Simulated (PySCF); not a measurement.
Computed properties of Al(F)(I)(NMe2) (C2H6AlFIN), SMILES C[N](C)[Al]([F])[I]

Al(F)(I)(NMe2) (C2H6AlFIN), SMILES [Al]([F])([I])[N](C)C. The structure is a stationary point at PBE0-D3(BJ)/def2-SVP. The def2 effective core potentials stand for the cores of I; spin–orbit coupling is left out. Other conformers were not sampled. All values are computed for the isolated molecule unless a solvent is named; none is compared with measurement here.

**Structure.** The optimised structure has Cs symmetry. All 30 harmonic modes at PBE0-D3(BJ)/def2-SVP (PySCF) are real, so it is a minimum. With heavy atoms numbered as in [Al:1]([F:2])([I:3])[N:4]([CH3:5])[CH3:6], the shortest bond between them is N4–C6 at 1.442 Å and the longest Al1–I3 at 2.453 Å.

**Vibrations.** The strongest infrared lines (harmonic, unscaled, degenerate partners summed) lie at 1040 cm⁻¹ (137 km/mol, H 41 %, C 35 %, N 19 %), 2998 cm⁻¹ (126 km/mol, H 97 %), 884 cm⁻¹ (99 km/mol, F 49 %, Al 45 %). The softest mode is at 65 cm⁻¹ and the zero-point energy is 54.2 kcal/mol.

**Electronic structure.** M06-2X/def2-TZVP (PySCF) places the frontier levels at -8.10 and -0.26 eV, a gap of 7.84 eV, and gives a dipole moment of 2.20 D and a mean polarisability of 85.3 bohr³. PBE/def2-TZVP (PySCF) at the same geometry gives -5.52 and -1.70 eV, so its gap is 4.02 eV narrower. An orbital gap is neither the optical nor the fundamental gap.

**Excitations.** TDA-B3LYP/def2-SVPD (PySCF) has S1 at 4.41 eV (281 nm, f = 0.005, weak); the most intense of the 10 singlets computed lies at 5.54 eV (f = 0.18). T1 (TDA) is at 4.13 eV, 0.28 eV under S1. TDA-PBE/def2-SVPD (PySCF) puts S1 at 3.87 eV. No vertical singlet excitation falls in the visible range (under 3.1 eV).
